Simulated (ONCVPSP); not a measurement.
# Building the ONCV potential for bromine (Br) (PBE, scalar-relativistic).

The input file (ONCVPSP 4.0.1):

```
# ATOM AND REFERENCE CONFIGURATION
# atsym  z   nc   nv     iexc    psfile
  Br 35.00    6    2        4      upf
#
#   n    l    f
    1    0    2.00
    2    0    2.00
    2    1    6.00
    3    0    2.00
    3    1    6.00
    3    2   10.00
    4    0    1.75
    4    1    5.25
#
# PSEUDOPOTENTIAL AND OPTIMIZATION
# lmax
    1
#
#   l,   rc,      ep,       ncon, nbas, qcut
    0    1.15    0.00    4    8    6.70
    1    1.15    0.00    4    8    5.90
#
# LOCAL POTENTIAL
# lloc, lpopt,  rc(5),   dvloc0
    1    5    1.15    0.00
#
# VANDERBILT-KLEINMAN-BYLANDER PROJECTORs
# l, nproj, debl
    0    3    1.20
    1    0    3.20
#
# MODEL CORE CHARGE
# icmod, fcfact, rcfact
    3    3.75    1.20
#
# LOG DERIVATIVE ANALYSIS
# epsh1, epsh2, depsh
   -2.00    5.00    0.02
#
# OUTPUT GRID
# rlmax, drl
    6.00    0.01
#
# TEST CONFIGURATIONS
# ncnf
    4
# nvcnf
#   n    l    f
    2
    4    0    2.00
    4    1    5.00
#
    2
    4    0    2.00
    4    1    4.00
#
    2
    4    0    2.00
    4    1    3.00
#
    2
    4    0    1.00
    4    1    6.00
#
```

Command:

```bash
oncvpsp.x < Br.dat > Br.out
```

Output (shortened: citation, most of the input echo, consistency checks and plot data are left out):

```
ONCVPSP  (Optimized Norm-Conservinng Vanderbilt PSeudopotential)
scalar-relativistic version 4.0.1

#   n    l    f        energy (Ha)
    1    0    2.00    -4.8944722E+02
    2    0    2.00    -6.3704929E+01
    2    1    6.00    -5.6188058E+01
    3    0    2.00    -8.7638812E+00
    3    1    6.00    -6.3904186E+00
    3    2   10.00    -2.4662732E+00
    4    0    1.75    -7.4736366E-01
    4    1    5.25    -2.9445784E-01

Reference configufation results
  iterations    24
  all-electron total energy (Ha)   -2.60629973D+03

Begin loop to  construct optimized pseudo wave functions
and semi-local pseudopoentials for all angular momenta

   Wellstate for l =  0  n =  5
     eigenvalue =   0.4526
     asymptotic potential =   0.9526
     half-point radius =  3.9715

   Wellstate for l =  0  n =  6
     eigenvalue =   1.6526
     asymptotic potential =   2.1526
     half-point radius =  3.9704

Calculating optimized projector #   1

 for l=   0

    Fraction of norm inside rc  0.179948
    Optimizing pswf for qcut=   6.71 a_B^-1,  ecut=  22.52 Ha

optimize: ERROR ps0norm > uunorm, code will stop
```

The run stopped because the continuity conditions at rc already need more norm inside rc than the all-electron wave has, so norm conservation cannot be met.

The run took about 0.29 s on one core of a shared server CPU.
